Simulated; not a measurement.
Calculated with an electronic-structure code (gas phase, PBE0-D4/def2-TZVP geometries, no zero-point term in ΔE). CCSD(T)/CBS is the MP2 limit (def2-TZVPP, def2-QZVPP) plus CCSD(T) − MP2 in def2-TZVPP, frozen cores. DFT in def2-TZVPP. For Ge outer-core shells are correlated without core-valence functions, which leaves a few kJ/mol of doubt a bond. Scalar relativity is left out up to krypton. One conformer a species, not always the lowest.

`C[O][Ge][OH]` + `CC([SiH3])CCl` → `C[O][Ge][Cl]` + `CC([SiH3])CO`  (redistribution)

```csv
species,ωB97M-V energy (Eh)
`C[O][Ge][OH]`,-2267.91151
`CC([SiH3])CCl`,-869.37238
`C[O][Ge][Cl]`,-2652.28423
`CC([SiH3])CO`,-485.00569
```

Work out ΔE.

ΔE = (-2652.28423) + (-485.00569) − (-2267.91151) − (-869.37238) = -0.00603 Eh = -3.8 kcal/mol. CCSD(T)/CBS gives -2.5 kcal/mol.

Largest T1 diagnostic among the species: 0.015.

In def2-TZVPP, CCSD(T) changes the Hartree–Fock value by +3.8 kcal/mol (the triples alone add +0.5 kcal/mol) and MP2 changes it by +5.0 kcal/mol.

Wall-clock times of runs on species here: CCSD(T)/def2-TZVPP single point (4 runs), 6 s to 15 min each. They ran on 2 to 4 threads of various AMD EPYC and Arm Neoverse processors (where recorded), plus one NVIDIA H100 GPU for one of the runs. Some shared hosts and GPUs; development build.
